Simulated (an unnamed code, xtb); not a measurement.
## Two isomers of C4H4BrCl

Structure a: `C=C/C(Br)=C\Cl`, a singlet. Structure b: `ClC1=C[C@H](Br)C1`, a singlet. Both are isolated molecules in the gas phase, relaxed with B3LYP/def2-SVP; the shapes shown needn't be the lowest conformers.

a (Å):

```xyz
10

C    -2.3763   -0.9516    1.4559
C    -1.4482    0.0145    1.3871
C    -0.5757    0.3160    0.2587
C     0.3514    1.2931    0.2121
Br   -0.7321   -0.7557   -1.3249
Cl    0.6672    2.3845    1.5273
H    -2.5659   -1.6323    0.6228
H    -2.9729   -1.0810    2.3619
H    -1.2921    0.6739    2.2464
H     0.9766    1.4713   -0.6628
```

b (Å):

```xyz
10

C    -0.9427   -0.8646    1.2216
C    -1.7055   -0.4802    0.1829
C    -1.3099    0.9588    0.3600
C    -0.3746    0.5024    1.5274
Br   -0.4026    1.8095   -1.1824
Cl   -0.6863   -2.3691    2.0120
H    -2.3800   -0.9836   -0.5091
H    -2.1063    1.6612    0.6390
H     0.6982    0.6246    1.3176
H    -0.6120    0.9206    2.5192
```

Runs give these differences E(b) − E(a): GFN2-xTB −4.4 kcal/mol; HF/STO-3G −14.3 kcal/mol (at GFN2-xTB geometries); r2SCAN-D4/def2-SVP +4.1 kcal/mol (at GFN2-xTB geometries).

Q: Which of the two would you expect CCSD(T)/def2-SVP + ΔMP2/def2-TZVPP electronic energies to favour?

A: Structure a; the calculation gives E(b) − E(a) = +6.1 kcal/mol.

Level by level:

```tsv
level	geometry	E(b) − E(a) (kcal/mol)	departure from the last row (kcal/mol)	job, with rough time for the two
GFN2-xTB	GFN2-xTB	−4.4	−10.5	optimisation
HF/STO-3G	GFN2-xTB	−14.3	−20.5	single point, 0.86 s
r2SCAN-D4/def2-SVP	GFN2-xTB	+4.1	−2.1	single point, 4.9 s
B3LYP/def2-SVP	B3LYP/def2-SVP	+6.1	0.0	optimisation, 77 s
HF/def2-SVP	B3LYP/def2-SVP	+5.7	−0.5	part of the CCSD(T) run
MP2/def2-SVP	B3LYP/def2-SVP	+2.6	−3.5	part of the CCSD(T) run
CCSD(T)/def2-SVP	B3LYP/def2-SVP	+5.2	−0.9	single point
CCSD(T)/def2-SVP + ΔMP2/def2-TZVPP	B3LYP/def2-SVP	+6.1		single point, 93 s
```

As drawn, b has 2 C–C in place of 1 C=C. Structure a has no ring, b a 4-membered ring.

GFN2-xTB, HF/STO-3G put the two in the other order. The largest departure from CCSD(T)/def2-SVP + ΔMP2/def2-TZVPP is that of HF/STO-3G, 20.5 kcal/mol. The last row adds to CCSD(T) the change of the MP2 difference between the two basis sets, here +0.9 kcal/mol.

With thermal terms from frequencies at re-optimised GFN2-xTB minima (ideal gas, soft modes damped towards free rotors, one conformer each, 298.15 K, 1 atm): on the last row, ΔE + ΔZPE = +7.5, ΔH = +6.9, ΔG = +8.1 kcal/mol.

The correlated steps freeze 18 core orbitals; the filled d shell of Br is correlated, in a basis made for valence electrons. Mirror images aren't counted in ΔG. Run with the unnamed code, xtb 6.7.1; the last row on 2 threads of Intel(R) Xeon(R) Processor @ 2.70GHz on a shared host.
